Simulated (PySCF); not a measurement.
The PySCF input:
```python
from pyscf import gto, scf, dft

mol = gto.Mole()
mol.atom = '''
    C     2.33990000    0.29140000   -0.07890000
    C     0.85370000    0.58230000    0.05270000
    O     0.20670000   -0.58960000    0.50070000
    C    -1.18120000   -0.45810000    0.70320000
    C    -1.99870000   -0.47500000   -0.58790000
    H     2.74080000   -0.02680000    0.87880000
    H     2.49490000   -0.50500000   -0.80050000
    H     2.86400000    1.18340000   -0.41010000
    H     0.68380000    1.39660000    0.77700000
    H     0.44960000    0.90350000   -0.91850000
    H    -1.39240000    0.46320000    1.26820000
    H    -1.45480000   -1.31780000    1.32140000
    H    -3.05810000   -0.48750000   -0.34760000
    H    -1.75520000   -1.36380000   -1.16360000
    H    -1.79300000    0.40310000   -1.19500000
'''
mol.basis = '6-31g*'
mol.spin = 2
mol.verbose = 4
mol.build()

mf = dft.UKS(mol)
mf.xc = 'camb3lyp'
mf.kernel()
```

**Question.** What does this run give for the dipole moment, total energy, nuclear repulsion energy, Mulliken (on the basis functions themselves) charges in atom order?

**Answer.** 
```yaml
dipole_moment: 0.50 D
total_energy: -233.2177 Eh
nuclear_repulsion_energy: 191.8241 Eh
Mulliken (on the basis functions themselves) charges in atom order: C1 -0.45, C2 -0.16, O3 -0.07, C4 -0.14, C5 -0.42, H6 0.16, H7 0.16, H8 0.13, H9 0.08, H10 0.11, H11 0.05, H12 0.13, H13 0.12, H14 0.16, H15 0.13
```

These values belong to a triplet of diethyl ether (`mol.spin = 2`), an excited state: the molecule's ground state is a closed-shell singlet. The SCF solution isn't shown to be the lowest triplet either.
